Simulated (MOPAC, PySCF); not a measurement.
[Mo(NH2)2(CH3)4], neutral singlet in the gas phase. 

Z-matrix (Å, degrees):
```
Mo
N 1 1.9762
H 2 1.0254 1 123.53
H 2 1.0273 3 111.09 1 172.02
N 1 1.9763 2 78.06 3 -162.04
H 5 1.0255 1 123.52 2 -162.21
H 5 1.0273 6 111.08 1 171.83
C 1 2.1535 2 97.95 3 79.31
H 8 1.1075 1 111.01 2 -35.54
H 8 1.1097 9 109.36 1 122.43
H 8 1.1101 9 109.14 10 118.71
C 1 2.1537 2 119.56 3 -69.62
H 12 1.1075 1 110.98 2 -115.99
H 12 1.1097 13 109.34 1 122.32
H 12 1.1101 13 109.15 14 118.70
C 1 2.2103 2 77.71 3 -1.33
H 16 1.1090 1 114.17 2 -77.01
H 16 1.1095 17 109.37 15 -155.77
H 16 1.1147 17 107.90 18 -116.98
C 1 2.2106 2 149.15 3 159.01
H 20 1.1090 1 114.17 2 -38.26
H 20 1.1095 21 109.36 11 -155.41
H 20 1.1147 21 107.91 22 -116.97
```
Charge 0, spin multiplicity 1.

All levels are single points at this geometry (BP86-D3(BJ)/def2-SVP); Pople sets use spherical d functions. Orbital energies aren't observables, and empty levels follow the basis.

| level | HOMO (eV) | LUMO (eV) | gap (eV) | dipole (D) | vertical IE, Delta-SCF (eV) |
|---|---|---|---|---|---|
| B3LYP-D3(BJ)/def2-TZVP in PySCF | -6.51 | -2.73 | 3.78 | 1.99 | – |
| PBE-D3(BJ)/def2-TZVP in PySCF | -5.52 | -3.36 | 2.15 | 2.18 | – |
| TPSSh-D3(BJ)/def2-TZVP in PySCF | -6.05 | -2.95 | 3.11 | 2.11 | – |
| B3LYP/6-311+G** (LANL2DZ on Mo) in PySCF | -6.53 | -2.95 | 3.57 | 1.88 | – |
| B3LYP/LANL2DZ in PySCF | -6.26 | -2.59 | 3.67 | 2.11 | – |
| BP86/6-31G* (LANL2DZ on Mo) in PySCF | -5.30 | -3.22 | 2.07 | 2.31 | – |
| M06-2X/6-31G* (LANL2DZ on Mo) in PySCF | -7.60 | -1.43 | 6.17 | 1.91 | – |
| PBE/6-31G* (LANL2DZ on Mo) in PySCF | -5.21 | -3.12 | 2.08 | 2.29 | 7.75 |
| SVWN5/6-31G* (LANL2DZ on Mo) in PySCF | -5.29 | -3.24 | 2.04 | 2.30 | 7.87 |
| HF/6-31G* (LANL2DZ on Mo) in PySCF | -9.32 | 1.25 | 10.58 | 1.33 | – |
| AM1 in MOPAC | -9.57 | -0.56 | 9.02 | 1.77 | – |
| PM6 in MOPAC | -8.33 | 1.69 | 10.02 | 2.31 | – |
| PM7 in MOPAC | -8.25 | 0.95 | 9.20 | 1.71 | – |
